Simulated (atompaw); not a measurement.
Building the PAW (atompaw) potential for plutonium (LDA (PW92), scalar-relativistic).

atompaw 4.2.0.5 was run on this input:

```
Pu 94
LDA-PW scalarrelativistic loggrid 2001 logderivrange -2 5 176
7 7 6 5 0 0
7 0 1.5
7 1 0
6 2 0
5 3 6
0 0 0
c
c
c
c
c
c
v
c
c
c
c
c
v
c
c
c
v
c
v
3
3.00 2.75 2.90 1.80
y
-0.05
n
y
0.25
n
y
0.4
n
y
0.05
n
custom rrkj gramschmidtortho sinc
4 0.5 vpsmatchnc
2.55
2.55
3.00
3.00
3.00
3.00
1.90
3.00
PWSCFOUT
UPFDX 0.0125d0 UPFXMIN -7.d0 UPFZMESH 94.d0
END
```

Command:

```bash
atompaw < Pu.input > Pu.log
```

Output (summary file):

```
[... start of the log left out ...]
         rc =    3.0127401460094938
        irc =         1529
   rc_shape =    2.7525617908165287
    rc_vloc =    2.9098814880982644
    rc_core =    1.8016970478305594
   Vloc: VPS match (norm-conservation) with l= 4;e=   5.0000E-01
   Projector type: RRKJ pseudization + Gram-Schmidt ortho.
   Sinc^2 compensation charge shape zeroed at   2.7526E+00

 Number of basis functions     8
 No.   n  nodes  l      Energy         Cp coeff         Occ
  1    7    6    0   -0.4814143E+00  0.1000000E+01  0.1500000E+01
  2  999    7    0   -0.5000000E-01  0.1423452E-02  0.0000000E+00
  3    7    5    1   -0.2223035E+00  0.1000000E+01  0.0000000E+00
  4  999    6    1    0.2500000E+00  0.7335489E+00  0.0000000E+00
  5    6    3    2   -0.3054884E+00  0.1000000E+01  0.0000000E+00
  6  999    4    2    0.4000000E+00  0.1209081E-01  0.0000000E+00
  7    5    1    3   -0.3747599E+00  0.1000000E+01  0.6000000E+01
  8  999    2    3    0.5000000E-01  0.3234252E+00  0.0000000E+00

 Eigenvalues of overlap operator (in the basis of projectors):
    1       -8.78998794E-01
    2       -2.91056892E-02
    3        3.03623249E-02
    4        5.52674084E-02
    5        2.22956403E-01
    6        1.56066362E+01
    7        2.36678764E+01
    8        4.28323986E+01

The overlap operator has at least one negative eigenvalue!
It might be not positive definite...
Program is stopping.
This probably means that your projectors are too similar
or that your PAW basis is incomplete.
Advice: try to change your input parameters (f.i. : reference energies).
```

The run stopped because the overlap operator built from these waves and projectors is not positive definite.

The run took about 46 s on one core of a shared server CPU.
